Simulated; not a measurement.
Reactions of `C=C[Si](F)(F)F`.

Calculated with an electronic-structure code (gas phase, PBE0-D4/def2-TZVP geometries, no zero-point term in ΔE). CBS: MP2 limit from def2 TZ/QZ plus the TZ coupled-cluster correction, frozen cores. This one scheme is used for every species. def2 core potentials past Kr. For Sn outer-core shells are correlated without core-valence functions, which leaves a few kJ/mol of doubt a bond. One conformer a species, not always the lowest.

Q: Order these by ΔE at CCSD(T)/CBS, lowest first. (An estimate is asked.)
A. `C=C[Si](F)(F)F` + `CCCCS` → `F[Si](F)(F)CS` + `C=CCCC`
B. `C=C[Si](F)(F)F` → `C=CF` + `F[Si]F`
C. `C=C[Si](F)(F)F` + `N[SiH](O)O` → `O[SiH](O)N[Si](F)(F)F` + ethylene
D. `C=C[Si](F)(F)F` + `C=[CH][SnH2][CH3]` → `C=C[SiH](F)F` + `[CH3][SnH2]/[CH]=C\F`
E. `C=C[Si](F)(F)F` + `[SnH4]` → `F[Si](F)(F)[SnH3]` + ethylene
F. `C=C[Si](F)(F)F` + `CSS` → `F[Si](F)(F)S` + `C=CSC`
G. `C=C[Si](F)(F)F` + NH₃ → `N[Si](F)(F)F` + ethylene
H. `C=C[Si](F)(F)F` + `N[SiH3]` → `C=CN[SiH3]` + `F[SiH](F)F`

A: C (-74.4 kJ/mol), G (-60.5 kJ/mol), F (-39.0 kJ/mol), E (-2.5 kJ/mol), A (+8.5 kJ/mol), H (+49.8 kJ/mol), D (+224.0 kJ/mol), B (+388.9 kJ/mol).

Largest T1 diagnostic: 0.015, for `F[Si]F`.

Wall-clock times of runs on species here: PBE0-D4/def2-TZVP vibrational analysis (19 runs), 4.3 s to 4.7 min each. They ran on 2 to 4 threads of various AMD EPYC, Arm Neoverse and Intel Xeon processors (where recorded), plus one NVIDIA H100 GPU for 2 of the runs. Some shared hosts and GPUs; development build.
